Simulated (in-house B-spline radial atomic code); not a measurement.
Response of the polonium ion Po⁶⁺ as one setting changes: the share of exact exchange in a PBE hybrid. A dash marks a strongly mixed or unbound state. Computed with an all-electron radial atomic-structure program (B-spline basis): linear response of the closed shell [Xe] 4f14 5d10 with the functional's adiabatic kernel; scalar-relativistic (spin-free one-electron X2C), finite nucleus, no spin-orbit coupling, no double excitations, S, P, D and F terms only; shells from n = 3 respond. Only terms of natural parity with L up to 3 were computed.

Spin-orbit coupling is strong here, so these LS terms don't match observed levels.

```csv
share of exact exchange in a PBE hybrid,lowest 1P (eV),"lowest 3P, Tamm-Dancoff (eV)",minus highest occupied level (eV),α (bohr³)
0,5d → 6p 41.02,5d → 6p 39.12,101.08,2.293
0.1,5d → 6p 41.39,5d → 6p 39.47,102.16,2.279
0.2,5d → 6p 41.76,5d → 6p 39.82,103.24,2.265
0.3,?,?,?,?
0.4,?,?,?,?
0.5,5d → 6p 42.85,5d → 6p 40.88,106.52,2.225
0.6,5d → 6p 43.21,5d → 6p 41.23,107.62,2.212
0.7,5d → 6p 43.57,5d → 6p 41.57,108.72,2.199
0.8,5d → 6p 43.93,5d → 6p 41.92,109.82,2.187
0.9,5d → 6p 44.29,5d → 6p 42.27,110.93,2.175
1,5d → 6p 44.65,5d → 6p 42.61,112.04,2.162
```

(1) What belongs in the row for 0.3?

(2) What belongs in the row for 0.4?

Answers

(1) lowest 1P (eV): 5d → 6p 42.12; lowest 3P, Tamm-Dancoff (eV): 5d → 6p 40.18; minus highest occupied level (eV): 104.33; α (bohr³): 2.252.

(2) lowest 1P (eV): 5d → 6p 42.48; lowest 3P, Tamm-Dancoff (eV): 5d → 6p 40.53; minus highest occupied level (eV): 105.42; α (bohr³): 2.238.

Run times: 7 timed runs behind this needed 9.6 to 12 s of wall time each (median 12 s), on one thread of Arm Neoverse N1. The hosts were shared, so the times are rough.
